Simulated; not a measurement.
`[CH3][AlH][NH][AlH2]` + silanol → `[CH3][AlH][O][SiH3]` + `[NH2][AlH2]` at 700 K and 1 bar (ligand exchange at the Al–N bond).

Isolated molecules relaxed with PBE0-D4/def2-TZVP; ΔE leaves out vibrations. CCSD(T)/CBS adds triple-zeta CCSD(T) − MP2 to the extrapolated MP2 energy (def2 sets, frozen cores). This one scheme is used for every species. One conformer a species, not always the lowest.

```tsv
species	CCSD(T)/CBS energy (Eh)	H − E (kJ/mol)	S (J/(mol·K))
`[CH3][AlH][NH][AlH2]`	-581.06085	274.7	489.5
`O[SiH3]`	-366.69042	144.6	321.7
`[CH3][AlH][O][SiH3]`	-648.63113	272.8	520.4
`[NH2][AlH2]`	-299.14566	147.5	319.0
```

H − E and S are ideal-gas, rigid-rotor, harmonic terms from PBE0-D4/def2-TZVP, for one conformer and one mirror image of each species. 1 Eh = 2625.50 kJ/mol, R = 8.31446 J/(mol·K).

By hand: ΔE, ΔH, ΔS and ΔG.

ΔE = (-648.63113) + (-299.14566) − (-581.06085) − (-366.69042) = -0.02552 Eh = -67.0 kJ/mol. Δ(H − E) = 272.8 + 147.5 − 274.7 − 144.6 = 1.0, so ΔH = -66.0 kJ/mol. ΔS = 520.4 + 319.0 − 489.5 − 321.7 = 28.2 J/(mol·K). ΔG = -66.0 − 700 × (28.2)/1000 = -85.7 kJ/mol.

By hand: the equilibrium constant, and the temperature at which ΔG would vanish if ΔH and ΔS stayed fixed.

log₁₀ K = −ΔG/(RT ln 10) = 6.4. ΔH and −TΔS have one sign here, so there is no such temperature.

ΔH outweighs TΔS. A doubt of 5 kJ/mol in ΔE shifts log₁₀ K by 0.4 here. Other conformers and mirror images would add mixing entropy, several J/(mol·K) or more a flexible species. Modes under 60 cm⁻¹, often nearly free rotors, make the harmonic entropy too high. These are equilibria of isolated gas molecules and say nothing of rates. Largest T1 diagnostic: 0.011 (customary marks: 0.02 for closed shells, 0.045 for open ones).

Wall times of runs on species here (6 to 11 atoms): PBE0-D4/def2-TZVP relaxation (4 runs), 6 to 70 s each; PBE0-D4/def2-TZVP vibrational analysis (4 runs), 22 s to 3.6 min each. They ran on 2 threads of Arm Neoverse V1 (where recorded). Some hosts were shared, so the times are rough. The program was a development build.
